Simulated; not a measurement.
Consider the formal exchange of groups at a C–C bond: `CCSCC` + `[AlH2][NH][AlH2]` → `[CH3][AlH][NH][AlH2]` + `CCSC`.

Computed with an electronic-structure code on PBE0-D4/def2-TZVP structures; ΔE is electronic, products minus reactants. CCSD(T)/CBS adds triple-zeta CCSD(T) − MP2 to the extrapolated MP2 energy (def2 sets, frozen cores). Functionals use def2-TZVPP. HSE06 is defined as in plane-wave codes. One conformer a species, not always the lowest.

(1) Is it downhill or uphill in electronic energy at CCSD(T)/CBS, and by how much? (Estimate.)

(2) What do these levels give: revPBE, r2SCAN, r2SCAN0, HSE06, RPA@PBE/def2-TZVPP, HF/def2-SVP? (Estimate.)

Largest T1 diagnostic among the species: 0.012.

Answers

(1) The program gave: Downhill: ΔE = -10.1 kcal/mol.

(2) The program gave: revPBE -11.8, r2SCAN -11.5, r2SCAN0 -11.2, HSE06 -11.0, RPA@PBE/def2-TZVPP -8.6, HF/def2-SVP -7.9 kcal/mol.

Leaving LDA and LC-ωPBE aside and taking each functional with its dispersion term where it has one, the values, not all of them listed here, spread over 2.3 kcal/mol, from r2SCAN-D4 to B97M-V. LDA lies +1.6 kcal/mol from PBE without D4. At CCSD(T), def2-SVP lies +3.5 kcal/mol from the extrapolated value and def2-TZVPP +0.3 kcal/mol. The D4 term adds +0.8 kcal/mol with B3LYP and +0.4 kcal/mol with PBE0; it sums over pairs of atoms, weighted by their polarisabilities, and B3LYP, whose exchange is more repulsive, gets the larger term.

B3LYP here is the variant with VWN-RPA as its local correlation; programs differ in this.

Wall times of runs on species here (8 to 15 atoms): LC-wPBE/def2-TZVPP single point (3 runs), 2 to 4.3 s each; PBE0-D4/def2-TZVPP single point (4 runs), 2.2 to 6 s each; PBE0-D4/def2-TZVP relaxation (4 runs), 11 to 70 s each; CCSD(T)/def2-TZVPP single point (4 runs), 14 s to 12 min each. They ran on 2 to 4 threads of various Arm Neoverse and Intel Xeon processors. The hosts were shared, so the times are rough. The program was a development build.
